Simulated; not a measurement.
Isolated molecules relaxed with PBE0-D4/def2-TZVP; ΔE leaves out vibrations. CCSD(T)/CBS is the MP2 limit (def2-TZVPP, def2-QZVPP) plus CCSD(T) − MP2 in def2-TZVPP, frozen cores. def2 core potentials past Kr. For In outer-core shells are correlated without core-valence functions, which leaves a few kJ/mol of doubt a bond. Scalar relativity is left out up to krypton. Each species was taken in one conformer, which may not be the lowest.

Reaction (redistribution): `C[Si](C)(C)[O][In]([Cl])[Cl]` + `C[CH2][Zn][CH3]` → `C[CH2][In]([Cl])[Cl]` + `[CH3][Zn][O][Si](C)(C)C`

```json
{"species": "`C[Si](C)(C)[O][In]([Cl])[Cl]`", "CCSD(T)/CBS(def2) energy (Eh)": "-1593.42359"}
{"species": "`C[CH2][Zn][CH3]`", "CCSD(T)/CBS(def2) energy (Eh)": "-1897.34448"}
{"species": "`C[CH2][In]([Cl])[Cl]`", "CCSD(T)/CBS(def2) energy (Eh)": "-1188.59496"}
{"species": "`[CH3][Zn][O][Si](C)(C)C`", "CCSD(T)/CBS(def2) energy (Eh)": "-2302.19470"}
```

(1) Work out ΔE.

Largest T1 diagnostic among the species: 0.013.

Results:

(1) ΔE = (-1188.59496) + (-2302.19470) − (-1593.42359) − (-1897.34448) = -0.02159 Eh = -56.7 kJ/mol.

The D4 term adds +4.1 kJ/mol with B3LYP and +2.5 kJ/mol with PBE0; it sums over pairs of atoms, weighted by their polarisabilities, and B3LYP, whose exchange is more repulsive, gets the larger term. In def2-TZVPP, CCSD(T) changes the Hartree–Fock value by +9.6 kJ/mol (the triples alone add +3.1 kJ/mol) and MP2 changes it by +7.7 kJ/mol.

B3LYP here is the variant with VWN-RPA as its local correlation; programs differ in this.

Wall times of runs on species here (10 to 19 atoms): PBE0-D4/def2-TZVPP single point (4 runs), 4.5 to 12 s each on 2 to 4 threads, plus one NVIDIA H100 GPU for 2 of the runs; PBE0-D4/def2-TZVP vibrational analysis (2 runs), 87 to 99 s each on one NVIDIA H100 GPU, with 2 threads. The processor was AMD EPYC 7R13 (where recorded). Some hosts and some GPUs were shared with other jobs. The program was a development build.
